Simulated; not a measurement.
Compare A (`N=C=C[SiH3]`) with its isomer B (`NC#C[SiH3]`).

Gas-phase electronic energies from the program, PBE0-D4/def2-TZVP geometries. CCSD(T)/CBS is the MP2 limit (def2-TZVPP, def2-QZVPP) plus CCSD(T) − MP2 in def2-TZVPP, frozen cores. DFT in def2-TZVPP. B3LYP here is the variant with VWN-RPA as its local correlation; programs differ in this. Each species was taken in one conformer, which may not be the lowest.

**Question.** Which isomer does CCSD(T)/CBS put lower? Give the gap. (Estimate.)

**Answer.** Computed: A, by 8.4 kcal/mol.

**Question.** Give E(B) − E(A) in kcal/mol with B2PLYP, r2SCAN-D4, LDA (SPW92), B3LYP, ωB97M-V, MP2/def2-TZVPP, B3LYP-D4. (Estimate.)

**Answer.** Computed: B2PLYP 9.6, r2SCAN-D4 12.7, LDA (SPW92) 11.6, B3LYP 10.7, ωB97M-V 10.3, MP2/def2-TZVPP 7.7, B3LYP-D4 11.3. None reverses the order clearly.

**Question.** Does the order hold for the free energy at 298.15 K (harmonic terms from PBE0-D4)? (Best estimate.)

**Answer.** The program gave: Yes: G(B) − G(A) = +7.7 kcal/mol, for one conformer each. Modes under 60 cm⁻¹, often nearly free rotors, make the harmonic entropy too high.

Largest T1 diagnostic: 0.015.

From r2SCAN to r2SCAN0 (25 % exact exchange), in def2-TZVPP and without D4, E(B) − E(A) moves by −1.6 kcal/mol. At CCSD(T), def2-SVP lies +1.5 kcal/mol from the extrapolated value and def2-TZVPP +1.0 kcal/mol.

Wall times of runs on species here (9 atoms): CCSD(T)/def2-SVP single point (2 runs), 2.8 s each; r2SCAN-D4/def2-TZVPP single point (2 runs), 4.9 to 6 s each; MP2/def2-QZVPP single point (2 runs), 19 to 20 s each; PBE0-D4/def2-TZVP vibrational analysis (2 runs), 2 min each. They ran on 2 threads of Arm Neoverse V1. The hosts were shared, so the times are rough. The program was a development build.
